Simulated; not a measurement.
**A barrier at the coupled-cluster level**

Start structure (C2H7NSi, closed shell), relaxed at PBE0-D4/def2-TZVP:

| atom | x (Å) | y (Å) | z (Å) |
| --- | --- | --- | --- |
| Si1 | -0.9136 | 0.6829 | -1.8992 |
| H2 | -0.9868 | -0.5044 | -1.0059 |
| H3 | 0.4503 | 0.7943 | -2.4678 |
| H4 | -1.8953 | 0.4940 | -3.0001 |
| H5 | -1.2642 | 1.9015 | -1.1317 |
| N6 | 1.4474 | 1.2175 | 0.6747 |
| C7 | 1.0810 | 0.2493 | 1.1738 |
| C8 | 0.6120 | -0.9723 | 1.7950 |
| H9 | 0.8286 | -1.8251 | 1.1501 |
| H10 | -0.4658 | -0.9181 | 1.9551 |
| H11 | 1.1065 | -1.1197 | 2.7561 |

The step: C₂H₃N (CC#N) + SiH₄ → C₂H₇NSi (CC=N[SiH3]); bonds formed: Si1–N6, H2–C7; bonds broken: Si1–H2. Basis: def2-TZVPP and def2-QZVPP; cores frozen in the correlated methods. Extrapolation: Hartree–Fock as exp(−7.88 √X), correlation as X^−2.97. Energies below are by CCSD(T) at an estimated basis limit (MP2 extrapolated from triple and quadruple zeta, plus CCSD(T) − MP2 in triple zeta).

Problem. What are the electronic barrier and the energy of the step, from the start structure to the end structure? (An estimate is asked for; the value comes from the calculation.)

Solution. Computed: Barrier 53.77 kcal/mol; step energy -16.91 kcal/mol (downhill); reverse barrier, their difference, 70.69 kcal/mol. Barrier and step energy count from the start structure, the reverse barrier from the end structure.

The saddle point: One imaginary mode of 825i cm⁻¹.
| pair | start (Å) | saddle (Å) | end (Å) |
| --- | --- | --- | --- |
| Si1–N6 | 3.53 | 2.05 | 1.74 |
| H2–C7 | 3.10 | 1.48 | 1.11 |
| Si1–H2 | 1.49 | 1.64 | 2.86 |

Zero-point energy (harmonic, PBE0-D4): ZPE is 48.57 kcal/mol at the start and 48.88 kcal/mol at the saddle, so the barrier goes from 53.77 to 54.09 kcal/mol.

T1 diagnostic: at most 0.016.

For scale, one of the runs: CCSD(T)/def2-TZVPP, 233 basis functions, launched by `dft run in.yaml --threads 4 --pin off --events-out ev --progress --plain --max-ram 9574MiB`. Time: 81 s of wall clock on 4 CPU threads of an Arm Neoverse V2; the host was shared. Peak host memory: 4.1 GiB.
